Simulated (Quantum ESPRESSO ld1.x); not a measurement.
Values are calculated unless marked as measured or tabulated.
One sound ld1.x (Quantum ESPRESSO 7.5) input for the radon ion Rn3+ gives E = -23542.124 hartree in 26 iterations:

```
 &input
    zed=86.0,
    iswitch=1,
    rel=1,
    lsd=1,
    dft='PW',
    config='[Hg] 6p3',
    prefix='ld1',
    max_out_wfc=37,
    file_charge='ld1.rho',
 /
```

Changed or added lines, one case at a time, and what came of them:

- rel=3: refused. The program stops in ld1_readin with "wrong rel": rel takes 0, 1 or 2.
- dft='GGA': refused. The program stops in set_dft_from_name with "GGA: unrecognized dft": the name is not a functional that the program knows.
- config='[Hg] 6p3 1s1': refused. The program stops in occ_spin with "wrong occupations": the bracketed core already holds 1s.
- dft='HF': refused. The program stops in ld1_setup with "HF not implemented yet": ld1.x has no Hartree-Fock; KLI and OEP are its exact-exchange options.
- confg=1: refused. The program stops in ld1_readin with "reading input namelist": the namelist holds a keyword that &input does not know.
- rmax=5000.0: harmless. The energy moves by less than 1e-5 hartree against the default mesh (-23542.124 hartree).
- beta=1.0: harmless. The Broyden-type mixing copes: 12 iterations against 26, same energy.
